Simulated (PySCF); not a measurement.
Bonds: Tc1-Si2, Tc1-C15, Tc1-C17, Tc1-C19, Tc1-C21, Tc1-C23, Si2-C3, Si2-C4, Si2-C5, C15-O16, C17-O18, C19-O20, C21-O22, C23-O24. C3 carries H6, H7, H8; C4 carries H9, H10, H11; C5 carries H12, H13, H14.

One computed conformer, fast rotation and ring inversion assumed for equivalent nuclei, scalar relativity only through the core potential, isolated molecule. Coordinates at the PBE0-D3(BJ)/def2-SVP level; B3LYP/pcSseg-1 (def2-TZVP on Tc) with gauge-including orbitals; PySCF.

Referencing at the same level of theory: $^{13}$C (σ = 179.24 ppm), $^{1}$H (σ = 31.38 ppm), $^{29}$Si (σ = 337.86 ppm) vs TMS; $^{17}$O (σ = 334.04 ppm) against H2O.

| atoms | nucleus | count | δ (ppm) |
| --- | --- | --- | --- |
| Si2 | $^{29}$Si | 1 | 12.8 |
| O18/O20/O22/O24 | $^{17}$O | 4 | ? |
| C3/C4/C5 | $^{13}$C | 3 | 6.9 |
| C17/C19/C21/C23 | $^{13}$C | 4 | ? |
| H6/H7/H8/H9/H10/H11/H12/H13/H14 | $^{1}$H | 9 | 0.43 |
| O16 | $^{17}$O | 1 | 426.6 |
| C15 | $^{13}$C | 1 | 216.9 |

Fill in the missing shifts.

Answers


- C17/C19/C21/C23: 223.4 ppm, carbon bonded to O, Tc
- O18/O20/O22/O24: 436.1 ppm, oxygen bonded to C

Tc is described by an effective core potential, so it has no shielding of its own here; spin–orbit effects on the atoms bonded to it, which can be large, are absent, and the values of these neighbours are rough. Shifts are as computed, not scaled to solution data. Of 1313 compounds with measured shifts, 239 miss one by over three times the rms of a fit or turn the order of signals round; such compounds aren't used in these exercises. Unscaled 17O shifts of doubly bonded oxygen tend to come out too high, by tens of ppm or more. Experimental scales use liquid or dissolved standards, which lie at an offset from isolated H2O (liquid H2O: subtract about 36 ppm).

Timing: the B3LYP/pcSseg-1 Tc:def2-TZVP NMR shielding run behind this (24 atoms in its input) took 64 s (wall time) on 2 threads of Intel Xeon 6975P-C, with a peak memory of 2.7 GiB. The host was shared with other jobs, which can slow a run.
